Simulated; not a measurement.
H2AlClSi, SMILES `[AlH2][Si]Cl` (charge 0, multiplicity 3).

Cartesian coordinates (Å):
SMILES: [AlH2][Si]Cl
```xyz
5

Al    -0.9381     0.0480     0.0046
Si     1.2407    -0.9766    -0.0140
Cl     2.8807     0.2762    -0.0069
H     -1.0394     1.6271     0.0291
H     -2.1439    -0.9746    -0.0127
```
Charge 0, spin multiplicity 3.

### Question
Give the CASSCF energy and the corrected energy for frozen-core fic-MRCISD+Q@CASSCF(2e,2o)/cc-pVTZ // PBE0-D3(BJ)/def2-TZVP.

### Answer

For a triplet with two electrons in two orbitals, both natural occupations are 1.00 by construction and CASSCF equals ROHF. The CASSCF energy is -991.5395 Ha and the corrected energy is -991.9352 Ha. The weight of the reference is 0.869.
